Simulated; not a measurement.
One start relaxed at several levels (unnamed code in def2-TZVP with def2 ECPs; the program runs unrestricted): [InCl2]+, multiplicity 3.

```xyz
3

In     0.0143     0.0096     0.0192
Cl     1.6044     0.3896    -1.5690
Cl    -1.6187    -0.3992     1.5498
```
Charge +1, spin multiplicity 3.

Bonds are judged by distance (1.2 times the sum of covalent radii, 1.32 for bridging hydrogen, 1.5 where pieces are held stiffly; atoms across a flat four-ring of two O, N, S or halogen bridges, and doubly bridged s-block atoms, are not joined).

The multiplicity alone is fixed; the levels may sit in different spatial states.

```
level         first stationary point  lowering from it (kcal/mol)                                                    final structure  point group  Cl–In bonds (Å)  lowest mode (cm⁻¹)  rough cost (core-s, shared machine)
------------  ----------------------  ---------------------------  -----------------------------------------------------------------  -----------  ---------------  ------------------  -----------------------------------
PBE                          minimum                          0.0  same bonds, bent, 70°, with the ligands Cl···Cl only 2.82 Å apart          C2v            2.467                 143                                  300
r2SCAN                       minimum                          0.0  same bonds, bent, 70°, with the ligands Cl···Cl only 2.79 Å apart          C2v            2.429                 154                                  500
B3LYP (VWN5)                 minimum                          0.0  same bonds, bent, 70°, with the ligands Cl···Cl only 2.82 Å apart          C2v            2.466                 150                                  500
PBE0                         minimum                          0.0  same bonds, bent, 69°, with the ligands Cl···Cl only 2.74 Å apart          C2v            2.425                 170                                  500
```

Spin–orbit coupling is left out, which matters for heavy atoms.
PBE: At this level the state lies 48.0 kcal/mol above the end found at multiplicity 1.
PBE: At the end point <S²> = 2.00.
r2SCAN: At this level the state lies 49.1 kcal/mol above the end found at multiplicity 1.
r2SCAN, B3LYP (VWN5), PBE0: At the end point <S²> = 2.01.
B3LYP (VWN5): At this level the state lies 49.5 kcal/mol above the end found at multiplicity 1.
PBE0: At this level the state lies 53.3 kcal/mol above the end found at multiplicity 1.
